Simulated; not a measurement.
Reactions of `C[CH]([SiH3])[AlH][F]`.

Isolated molecules relaxed with PBE0-D4/def2-TZVP; ΔE leaves out vibrations. CCSD(T)/CBS adds triple-zeta CCSD(T) − MP2 to the extrapolated MP2 energy (def2 sets, frozen cores). This one scheme is used for every species. DFT in def2-TZVPP. B3LYP here is the variant with VWN-RPA as its local correlation; programs differ in this. For Se outer-core shells are correlated without core-valence functions, which leaves a few kJ/mol of doubt a bond. Scalar relativity is left out up to krypton. One conformer a species, not always the lowest.

| reaction | CCSD(T)/CBS(def2) (eV) |
| --- | --- |
| `C[CH]([SiH3])[AlH][F]` + H₂ → `[F][AlH2]` + `CC[SiH3]` | -0.15 |
| `C[CH]([SiH3])[AlH][F]` + `[SiH3]OBS` → `CSBO[SiH3]` + `[F][AlH][CH2][SiH3]` | -0.16 |
| `C[CH]([SiH3])[AlH][F]` + HCl → `CC([SiH3])Cl` + `[F][AlH2]` | ? |
| `C[CH]([SiH3])[AlH][F]` + `NC[SiH3]` → `[F][AlH][NH]C[SiH3]` + `CC[SiH3]` | -0.98 |
| `C[CH]([SiH3])[AlH][F]` + `[AlH3]` → `C[CH]([SiH3])[AlH][AlH2]` + H–F | ? |
| `C[CH]([SiH3])[AlH][F]` + H₂Se → `[F][AlH][SeH]` + `CC[SiH3]` | -1.26 |

(1) Fill in the missing values. (Best estimate.)

Largest T1 diagnostic: 0.013, for `[SiH3]OBS`.

Results:

(1) The calculation gave: `C[CH]([SiH3])[AlH][F]` + HCl → `CC([SiH3])Cl` + `[F][AlH2]`: +0.67 eV; `C[CH]([SiH3])[AlH][F]` + `[AlH3]` → `C[CH]([SiH3])[AlH][AlH2]` + H–F: +1.93 eV.

Wall times of runs on species here (2 to 15 atoms): PBE0-D4/def2-TZVPP single point (16 runs), 0.05 to 4.4 s each; PBE0-D4/def2-TZVP vibrational analysis (15 runs), 0.15 s to 3.5 min each. They ran on 2 to 4 threads of various AMD EPYC, Arm Neoverse and Intel Xeon processors (where recorded). Some hosts were shared, and the program was a development build.
